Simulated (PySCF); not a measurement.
Zr(C5H4CN)Cl3, C₆H₄Cl₃NZr (singlet state).
Structure used (PBE0-D3(BJ)/def2-SVP), in Å, numbered top down from 1:
```
atom  x, y, z in Å
Zr1   -0.0191    0.1984   -1.4414
C2     0.4222   -0.7805    0.8258
C3     1.1695   -1.9892    0.9158
N4     1.7758   -2.9733    0.9999
C5    -0.9952   -0.6809    0.7057
C6    -1.3204    0.6882    0.6461
C7    -0.1173    1.4392    0.7389
C8     0.9602    0.5398    0.8549
H9    -1.6843   -1.5216    0.6542
H10   -2.3214    1.1021    0.5298
H11   -0.0403    2.5254    0.7062
H12    2.0168    0.7877    0.9369
Cl13   2.2090    0.2022   -2.1702
Cl14  -1.0442    2.0540   -2.4396
Cl15  -1.0441   -1.6677   -2.4188
```

NICS = −σ at a ghost point: NICS(0) at the centroid of the ring atoms, NICS(1) 1 Å to either side along the normal of their mean plane, zz for the tensor component along that normal. Level: GIAO KT2/pcSseg-1 (def2-TZVP on Zr) (PySCF, non-relativistic apart from core potentials, gas phase) on the PBE0-D3(BJ)/def2-SVP geometry, one conformer. Atoms past krypton carry core potentials. Spin–orbit coupling is left out although an atom past zinc is present.

Ring bond lengths (Å): C2–C5 1.426, C5–C6 1.408, C6–C7 1.421, C7–C8 1.408, C8–C2 1.426.

Problem. What do the NICS probes read (ppm)?

Solution. 
```json
{"ring": "C2–C5–C6–C7–C8", "type": "5-membered carbocycle", "NICS(0)": "-18.1", "NICS(1), two faces": "-10.8 / -24.5", "NICS(1)zz, two faces": "-26.5 / -14.1", "rms pucker (Å)": "0.00", "centre to ring atoms, mean (Å)": "1.21"}
```

Problem. What do they say, and how far can they be read as aromaticity?

Solution. 
- C2–C5–C6–C7–C8: mean NICS(1)zz -20.3 ppm, shielded. C2, C5, C6, C7, C8 have four or more neighbours, so the value isn't read as a sign of a π ring current. The two faces differ by 12.4 ppm, so no symmetry operation interchanges them.

Problem. What is the mean of the two in-plane components of NICS at the first NICS(1) probe listed for ring C2–C5–C6–C7–C8, 1 Å off the ring?

Solution. The isotropic value is a third of the trace: (3 × -10.8 − (-26.5))/2 = -3.0 ppm.

Problem. How do the values depend on the level or the medium?

Solution. 
```
                               level  NICS(0), C2–C5–C6–C7–C8  mean NICS(1)zz, C2–C5–C6–C7–C8
 KT2/pcSseg-1 (def2-TZVP on Zr), gas                    -18.1                           -20.3
PBE0/pcSseg-1 (def2-TZVP on Zr), gas                    -18.3                           -23.1
```

The geometry is the same throughout.

Wall-clock times with 15 atoms in the input: PBE0/pcSseg-1 Zr:def2-TZVP NMR shielding, 91 s; KT2/pcSseg-1 Zr:def2-TZVP NMR shielding, 1.7 min. They ran on one thread of Arm Neoverse V1. This isn't a like-for-like benchmark. The machines were shared, so the times are rough.
